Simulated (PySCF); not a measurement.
Two species compared at the same levels of theory.

First species: C8H8S.
Bonds: C1–C2 (double), C2–C3, C3–C4 (aromatic), C4–C5 (aromatic), C5–C6 (aromatic), C6–S7, C6–C8 (aromatic), C8–C9 (aromatic), C3–C9 (aromatic). Hydrogens: H10, H11 on C1; H12 on C2; H13 on C4; H14 on C5; H15 on S7; H16 on C8; H17 on C9.

Second species: C2H10AsOPSi.
SMILES: `C(C)O[Si@H](P)[AsH2]`

Levels: CAM-B3LYP/def2-SVPD for dipole moment, HOMO energy, LUMO energy, HOMO–LUMO gap, static isotropic polarisability and electronic spatial extent ⟨r²⟩ about the centre of nuclear charge; TDDFT CAM-B3LYP/def2-SVPD for lowest singlet excitation; PBE0-D3(BJ)/def2-SVP for rotational constant A and rotational constant C. Geometries: PBE0-D3(BJ)/def2-SVP. Each structure is a single optimised conformer of the isolated species, non-relativistic unless stated. Electronic properties by PySCF.

The conformers computed, where there is a choice (atom-mapped SMILES and torsion angles):
- `[CH2:1]=[CH:2][c:3]1[cH:4][cH:5][c:6]([SH:7])[cH:8][cH:9]1`: C1–C2–C3–C4 178°, H–S7–C6–C5 180°
- `[CH3:1][CH2:2][O:3][Si@H:4]([PH2:5])[AsH2:6]`: C1–C2–O3–Si4 172°, C2–O3–Si4–P5 -46°, H–P5–Si4–O3 -174°, H–P5–Si4–O3 93°, H–As6–Si4–O3 -166°, H–As6–Si4–O3 -74°

Values for the first species:

| Item | Value |
| --- | --- |
| Dipole moment | 0.92 D |
| HOMO energy | -7.26 eV |
| LUMO energy | -0.22 eV |
| HOMO–LUMO gap | 7.04 eV |
| Lowest singlet excitation | 4.58 eV |
| Static isotropic polarisability | 123.9 au |
| Electronic spatial extent ⟨r²⟩ about the centre of nuclear charge | 1775 bohr² |
| Rotational constant A | 4.972 GHz |
| Rotational constant C | 0.609 GHz |

Task: Estimate the same properties for the second species, and the change in each.

Result: 
```tsv
property	first	second	second less first
dipole moment	0.92 D	1.48 D	+0.56 D
HOMO energy	-7.26 eV	-8.63 eV	-1.37 eV
LUMO energy	-0.22 eV	0.63 eV	+0.85 eV
HOMO–LUMO gap	7.04 eV	9.26 eV	+2.22 eV
lowest singlet excitation	4.58 eV	6.07 eV	+1.49 eV
static isotropic polarisability	123.9 au	117.9 au	-6.0 au
electronic spatial extent ⟨r²⟩ about the centre of nuclear charge	1775 bohr²	1883 bohr²	+108 bohr²
rotational constant A	4.972 GHz	1.662 GHz	-3.310 GHz
rotational constant C	0.609 GHz	0.584 GHz	-0.025 GHz
```

On the first: In atomic units the dipole is 0.36 e·bohr (1 au = 2.5417 D). The principal polarisabilities are 68.7, 111.2 and 191.7 au; their mean is the isotropic value.

On the second: The polarisability is 17.48 Å³ as a volume (1 au = 0.148185 Å³), or 1.28 au for each of the 92 electrons. The 10 singlets span 6.07 to 7.41 eV, and their oscillator strengths add up to 0.72. Relativistic effects, spin–orbit coupling among them, are left out although an element past zinc is present.

Wall time of the runs with 16 to 17 atoms in the input: PBE0-D3(BJ)/def2-SVP geometry optimisation (2 runs), 2.5 min each; TDDFT CAM-B3LYP/def2-SVPD (2 runs), 2.4 to 6 min each. They ran on one thread (processor not recorded). This isn't a like-for-like benchmark.
